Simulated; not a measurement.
The numbers below are computed, except where a source is named.
Q: Neutral uranium, 92 electrons, occupied as [Rn] 5f3 6d1 7s2 (the NIST ground configuration). Level of theory: Dirac Kohn-Sham, BLYP, spin-unpolarised, spherical densities, finite nucleus; open shells fill j = l - 1/2 first; Fermi nuclear charge, rms radius 5.8571 fm (a radial shooting solver on a logarithmic mesh with Libxc functionals). Some entries of the table are withheld. Estimate them.

orbital  occ.  eigenvalue (eV)  <1/r> (bohr^-1)
1s1/2       2        -115654.2            122.4
2s1/2       2        -21601.32            30.96
2p1/2       2              (1)              (2)
2p3/2       4              (3)              (4)
3s1/2       2        -5452.031            11.27
3p1/2       2        -5106.547            11.19
3p3/2       4        -4224.741            9.030
3d3/2       4        -3668.715            8.934
3d5/2       6        -3489.726            8.498
4s1/2       2        -1388.039            4.831
4p1/2       2        -1231.389            4.725
4p3/2       4        -1001.496            3.982
4d3/2       4        -749.6145            3.802
4d5/2       6        -707.3205            3.649
4f5/2       6        -376.3247            3.382
4f7/2       8        -365.3089            3.325
5s1/2       2        -307.5606            2.143
5p1/2       2        -246.6034            2.032
5p3/2       4        -192.2089            1.757
5d3/2       4        -102.5514              (5)
5d5/2       6         -94.4922              (6)
6s1/2       2              (7)           0.9023
6p1/2       2         -29.4232           0.7970
6p3/2       4         -20.5919           0.6801
7s1/2       2          -4.0269           0.3069
5f5/2       3          -3.1421           0.9136
6d3/2       1          -2.3616              (8)
5f7/2       0          -2.3248           0.8841
6d5/2       0          -1.8871              (9)

A: 
(1) 2p1/2 eigenvalue (eV): -20853.09
(2) 2p1/2 <1/r> (bohr^-1): 30.95
(3) 2p3/2 eigenvalue (eV): -17025.47
(4) 2p3/2 <1/r> (bohr^-1): 22.79
(5) 5d3/2 <1/r> (bohr^-1): 1.533
(6) 5d5/2 <1/r> (bohr^-1): 1.476
(7) 6s1/2 eigenvalue (eV): -47.0012
(8) 6d3/2 <1/r> (bohr^-1): 0.4074
(9) 6d5/2 <1/r> (bohr^-1): 0.3793

Cost: the run behind this needed 0.27 s on one thread of Arm Neoverse N1. The host was shared, so the time is rough.
